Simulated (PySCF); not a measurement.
A series of related molecules.

All values: CAM-B3LYP/def2-SVPD (PySCF) at GFN2-xTB geometries, gas phase, one conformer each. Core orbitals are frozen in the response; Δα² is half the sum of the squared differences of the principal polarisabilities.

Problem. Rank by polarisability anisotropy Δα, highest first.
A. `[CH3:1][CH2:2]/[C:3]([Cl:4])=[CH:5]\[C:6](=[O:7])[Cl:8]` with C1–C2–C3–Cl4 -86°, C3–C5–C6–O7 -4°
B. `[CH2:1]=[CH:2]/[C:3]([Cl:4])=[CH:5]/[C:6](=[O:7])[Cl:8]` with C1–C2–C3–Cl4 0°, C3–C5–C6–O7 0°
C. `[O:1]=[C:2]([Cl:3])/[CH:4]=[C:5](/[Cl:6])[C:7]([F:8])([F:9])[F:10]` with O1–C2–C4–C5 0°
D. `[O:1]=[C:2]([Cl:3])/[CH:4]=[C:5](/[SiH3:6])[Cl:7]` with O1–C2–C4–C5 0°
E. `[CH2:1]=[CH:2]/[C:3](=[CH:4]\[Cl:5])[C:6](=[O:7])[Cl:8]` with C1–C2–C3–C4 180°, C2–C3–C6–O7 0°
F. `[O:1]=[C:2]([Cl:3])/[CH:4]=[C:5](/[F:6])[Cl:7]` with O1–C2–C4–C5 0°

Solution. B (13.28 Å³), E (9.41 Å³), D (8.65 Å³), A (8.34 Å³), C (8.09 Å³), F (7.47 Å³).

Problem. Rank by HOMO energy, lowest first.
A. `C=C/C(=C\Cl)C(=O)Cl`
B. `FC(F)(F)/C(=C\Cl)C(=O)Cl`
C. `O=C(Cl)/C=C(/[SiH3])Cl`
D. `O=C(Cl)/C=C/Cl`
E. `C/C(=C/Cl)C(=O)Cl`
F. `C=C/C(Cl)=C/C(=O)Cl`

Solution. B (-10.26 eV), D (-9.78 eV), C (-9.63 eV), E (-9.26 eV), F (-9.09 eV), A (-8.71 eV).

All values together:

```csv
SMILES,formula,μ (D),HOMO (eV),LUMO (eV),α (Å³),Δα (Å³),electrons,α per electron (Å³)
O=C(Cl)/C=C/Cl,C3H2Cl2O,2.33,-9.78,-1.59,10.64,8.27,62,0.172
CC/C(Cl)=C\C(=O)Cl,C5H6Cl2O,2.56,-9.45,-1.38,14.18,8.34,78,0.182
C/C(=C/Cl)C(=O)Cl,C4H4Cl2O,3.70,-9.26,-1.33,12.03,7.81,70,0.172
C=C/C(=C\Cl)C(=O)Cl,C5H4Cl2O,2.27,-8.71,-1.59,14.24,9.41,76,0.187
C/C(Cl)=C/C(=O)Cl,C4H4Cl2O,4.44,-9.51,-1.29,12.35,8.15,70,0.176
O=C(Cl)/C(=C/Cl)C(F)(F)F,C4HCl2F3O,2.03,-10.26,-1.97,12.30,8.14,94,0.131
O=C(Cl)/C=C(/[SiH3])Cl,C3H4Cl2OSi,4.02,-9.63,-1.65,14.51,8.65,78,0.186
C=C/C(Cl)=C/C(=O)Cl,C5H4Cl2O,4.65,-9.09,-1.91,15.03,13.28,76,0.198
O=C(Cl)/C=C(/Cl)C(F)(F)F,C4HCl2F3O,3.13,-10.27,-2.23,12.55,8.09,94,0.134
O=C(Cl)/C([SiH3])=C\Cl,C3H4Cl2OSi,3.10,-9.68,-1.57,14.10,8.07,78,0.181
O=C(Cl)/C=C(/F)Cl,C3HCl2FO,2.04,-9.93,-1.51,10.47,7.47,70,0.150
CC/C(=C/Cl)C(=O)Cl,C5H6Cl2O,3.95,-9.23,-1.25,13.72,7.67,78,0.176
```

Conformers: `[O:1]=[C:2]([Cl:3])/[CH:4]=[CH:5]/[Cl:6]` with O1–C2–C4–C5 0°; `[CH3:1][CH2:2]/[C:3]([Cl:4])=[CH:5]\[C:6](=[O:7])[Cl:8]` with C1–C2–C3–Cl4 -86°, C3–C5–C6–O7 -4°; `[CH3:1]/[C:2](=[CH:3]/[Cl:4])[C:5](=[O:6])[Cl:7]` with C1–C2–C5–O6 173°; `[CH2:1]=[CH:2]/[C:3](=[CH:4]\[Cl:5])[C:6](=[O:7])[Cl:8]` with C1–C2–C3–C4 180°, C2–C3–C6–O7 0°; `[CH3:1]/[C:2]([Cl:3])=[CH:4]/[C:5](=[O:6])[Cl:7]` with C2–C4–C5–O6 0°; `[O:1]=[C:2]([Cl:3])/[C:4](=[CH:5]/[Cl:6])[C:7]([F:8])([F:9])[F:10]` with O1–C2–C4–C5 -1°; `[O:1]=[C:2]([Cl:3])/[CH:4]=[C:5](/[SiH3:6])[Cl:7]` with O1–C2–C4–C5 0°; `[CH2:1]=[CH:2]/[C:3]([Cl:4])=[CH:5]/[C:6](=[O:7])[Cl:8]` with C1–C2–C3–Cl4 0°, C3–C5–C6–O7 0°; `[O:1]=[C:2]([Cl:3])/[CH:4]=[C:5](/[Cl:6])[C:7]([F:8])([F:9])[F:10]` with O1–C2–C4–C5 0°; `[O:1]=[C:2]([Cl:3])/[C:4]([SiH3:5])=[CH:6]\[Cl:7]` with O1–C2–C4–Si5 -174°; `[O:1]=[C:2]([Cl:3])/[CH:4]=[C:5](/[F:6])[Cl:7]` with O1–C2–C4–C5 0°; `[CH3:1][CH2:2]/[C:3](=[CH:4]/[Cl:5])[C:6](=[O:7])[Cl:8]` with C1–C2–C3–C4 -1°, C2–C3–C6–O7 178°.

Problem. How closely does the mean polarisability follow the number of electrons in this set?

Solution. The correlation coefficient is 0.30; α per electron runs from 0.131 to 0.198 Å³.

Cost: 12 timed runs behind this (TDDFT CAM-B3LYP/def2-SVPD; inputs of 8 to 14 atoms) needed 19 s to 2.8 min of wall time each (median 60 s), on one thread of various AMD EPYC, Arm Neoverse and Intel Xeon processors (where recorded). Some hosts were shared with other jobs.
